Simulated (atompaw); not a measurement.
## Fr: one change to a PAW (atompaw) potential, before and after

* Element: francium (Fr)
* Generator: atompaw 4.2.0.5
* Type: PAW
* Functional: LDA (PW92)
* Relativity: scalar-relativistic
* Frozen core: [Xe] 4f14 5d10
* Valence charge: 9
* Reference configuration: 6s2 6p6 6d0 7s0.5 7p0.5
* Partial waves: 6s (bound): rc 3.00 bohr; 7s (bound): rc 3.00 bohr; 6p (bound): rc 2.65 bohr; 7p (bound): rc 3.00 bohr; 6d (bound, empty): rc 3.00 bohr; 6d channel at 0.45 Ry: rc 3.00 bohr
* Local potential: bessel scheme, radius 2.25 bohr
* Core correction: smooth core density matched at 2.20 bohr
* Augmentation charge: sinc compensation charge, radius 2.75 bohr; PAW radius 3.00 bohr; waves and projectors: custom rrkj gramschmidtortho

Change: core [Xe] 4f14 5d10 6s2, valence charge 7; reference 6p6 6d0 7s0 7p0; waves now 7s (bound): rc 3.00 bohr; 7s channel at 1.65 Ry: rc 3.00 bohr; 6p (bound): rc 3.00 bohr; 7p (bound): rc 3.00 bohr; 6d (bound): rc 3.00 bohr; 6d channel at 0.25 Ry: rc 3.00 bohr; local potential bessel scheme, radius 2.70 bohr; core correction smooth core density matched at 1.85 bohr; augmentation sinc compensation charge, radius 2.65 bohr; PAW radius 3.00 bohr; waves and projectors: custom rrkj gramschmidtortho.

Cutoffs: the cutoffs (Ry, on a coarse ladder) from which the occupation-weighted sum of valence levels, in a spherical-Bessel basis at the reference potential, stays within 10 and 1 mRy of its value at 400 Ry; they do not see the model core or the augmentation charge, which bear on the density cutoff.

Q: What does the change do?

A: The potential gets softer (10 Ry and 15 Ry → 8 Ry and 12 Ry); a bound ghost appears in s, which as a rule spoils a file. The shells moved into the core no longer need plane waves of their own. Several settings change at once here, so the effects cannot be laid on one of them.

```csv
quantity,base,changed
"cutoff, loose",10 Ry,8 Ry
"cutoff, tight",15 Ry,12 Ry
bound ghosts,none,s
s: phases at 3.00 bohr within 0.05 rad from the reference energy up to (Ry; the scan ends near 5),4.0,to the end of the scan
p: phases at 3.00 bohr within 0.05 rad from the reference energy up to (Ry; the scan ends near 5),1.6,1.2
d: phases at 3.00 bohr within 0.05 rad from the reference energy up to (Ry; the scan ends near 5),3.6,3.4
lowest overlap eigenvalue by channel,"s 0.07, p 0.07, d 0.85","s 0.07, p 0.26, d 0.85"
```

 A true bound ghost makes a file unfit for plane-wave use even where its test errors are small: the radial tests pick states by their node count and pass the ghost by. The cutoffs see the waves, projectors and local potential, not the compensation charge or the core.

Timing: of two timed runs behind this, the shorter needed 9.7 s of wall time and the longer 14 s, on one thread (processor not recorded).
